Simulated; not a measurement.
O II, configuration [He] 2s2 2p3. All-electron calculation, non-relativistic Kohn-Sham, HCTH/407, spin-polarised, spherical densities, point nucleus; open shells are filled with parallel spins first. Program: a radial shooting solver on a logarithmic mesh with Libxc functionals.

Normalised radial functions P(r) = r R(r), r in bohr:

r          1s up  1s down   2p up
0.006963  0.2831   0.2842  0.0008
0.008573  0.3442   0.3454  0.0012
0.01064   0.4201   0.4217  0.0018
0.0131    0.5072   0.5091  0.0028
0.01613   0.6096   0.6119  0.0042
0.02002   0.7335   0.7363  0.0063
0.02465   0.8705   0.8738  0.0094
0.03035   1.0243   1.0282  0.0139
0.03766   1.1997   1.2041  0.0208
0.04637   1.3787   1.3838  0.0305
0.05709   1.5598   1.5655  0.0444
0.07085   1.7373   1.7436  0.0649
0.08724   1.8817   1.8883  0.0925
0.1074    1.9803   1.9870  0.1302
0.1333    2.0118   2.0181  0.1827
0.1641    1.9552   1.9605  0.2485
0.2021    1.8034   1.8067  0.3307
0.2508    1.5498   1.5500  0.4332
0.3088    1.2380   1.2341  0.5454
0.3802    0.9013   0.8933  0.6643
0.4718    0.5755   0.5652  0.7825
0.5809    0.3250   0.3164  0.8740
0.7153    0.1552   0.1501  0.9234
0.8806    0.0604   0.0580  0.9144
1.093     0.0174   0.0166  0.8371
1.346     0.0038   0.0036  0.7049
1.657     0.0006   0.0005  0.5366
2.056     0.0001   0.0000  0.3564
2.532     0.0000   0.0000  0.2100
3.117     0.0000   0.0000  0.1067
3.869     0.0000   0.0000  0.0437
4.763     0.0000   0.0000  0.0145

1s up: eigenvalue -532.51 eV, 0 radial nodes, <r> = 0.200 bohr, 90 % of the charge inside 0.359 bohr. 1s down: eigenvalue -530.71 eV, 0 radial nodes, <r> = 0.199 bohr, 90 % of the charge inside 0.356 bohr. 2p up: eigenvalue -27.016 eV, 0 radial nodes, <r> = 1.07 bohr, 90 % of the charge inside 1.80 bohr.

Timing: the run behind this took 0.12 s on one thread (processor not recorded).
